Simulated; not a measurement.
Two isomers of CH6AlBSSe: A = `CB[Se][AlH][SH]`, B = `B[Se][CH2][AlH][SH]`.

Computed with an electronic-structure code on PBE0-D4/def2-TZVP structures; ΔE is electronic, products minus reactants. CCSD(T)/CBS is the MP2 limit (def2-TZVPP, def2-QZVPP) plus CCSD(T) − MP2 in def2-TZVPP, frozen cores. DFT in def2-TZVPP. B3LYP here is the variant with VWN-RPA as its local correlation; programs differ in this. For Se outer-core shells are correlated without core-valence functions, which leaves a few kJ/mol of doubt a bond. Scalar relativity is left out up to krypton. Each species was taken in one conformer, which may not be the lowest. Close contacts that the SMILES don't draw, and that count in the energies: H···Al 1.94 Å in `CB[Se][AlH][SH]`.

A:

Z-matrix (Å, degrees):
```
Al
S 1 2.191
B 1 2.423 2 115.2
Se 1 2.349 2 118.7 3 53.1
H 1 1.573 2 118.6 3 -138.7
H 1 1.942 2 105.4 3 -31.2
H 2 1.344 1 93.5 3 -46.9
C 3 1.551 1 165.8 2 -60.9
H 8 1.090 3 113.5 1 166.3
H 8 1.096 3 109.7 1 44.4
H 8 1.096 3 110.1 1 -71.3
```

B:

Z-matrix (Å, degrees):
```
C
Se 1 1.962
Al 1 1.969 2 103.9
H 1 1.091 2 107.4 3 123.5
H 1 1.091 2 106.5 3 -120.7
B 2 1.877 1 99.6 3 -16.7
S 3 2.197 1 117.2 2 -80.6
H 3 1.581 1 124.3 2 115.1
H 6 1.188 2 121.7 1 180.0
H 6 1.215 2 120.6 1 -2.0
H 7 1.344 3 93.9 1 13.0
```

Question: Which isomer does CCSD(T)/CBS put lower? Give the gap. (Estimate.)

Answer: the program gave: A, by 35.9 kcal/mol.

Question: Give E(B) − E(A) in kcal/mol with MP2/def2-TZVPP, r2SCAN-D4, ωB97M-V, B2PLYP, B3LYP-D4, HF/def2-TZVPP, CCSD/def2-TZVPP. (An estimate is asked.)

Answer: The calculation gave: MP2/def2-TZVPP 36.4, r2SCAN-D4 37.4, ωB97M-V 35.7, B2PLYP 35.7, B3LYP-D4 34.6, HF/def2-TZVPP 36.7, CCSD/def2-TZVPP 35.1. None reverses the order clearly.

Largest T1 diagnostic: 0.014.

From PBE to PBE0 (25 % exact exchange), in def2-TZVPP and without D4, E(B) − E(A) moves by +1.1 kcal/mol. The D4 term adds −1.0 kcal/mol with B3LYP and −0.5 kcal/mol with PBE0; it sums over pairs of atoms, weighted by their polarisabilities, and B3LYP, whose exchange is more repulsive, gets the larger term.

Wall times of runs on species here (11 atoms): PBE0-D4/def2-TZVPP single point (2 runs), 6 to 6.5 s each; r2SCAN-D4/def2-TZVPP single point (2 runs), 8 to 9.5 s each; B3LYP-D4/def2-TZVPP single point (2 runs), 9 to 10 s each; MP2/def2-QZVPP single point (2 runs), 37 to 44 s each; PBE0-D4/def2-TZVP relaxation (2 runs), 72 s to 2.8 min each; CCSD(T)/def2-TZVPP single point (2 runs), 5.9 to 7.1 min each. They ran on 4 threads of Arm Neoverse V1. The hosts were shared with other jobs. The program was a development build.
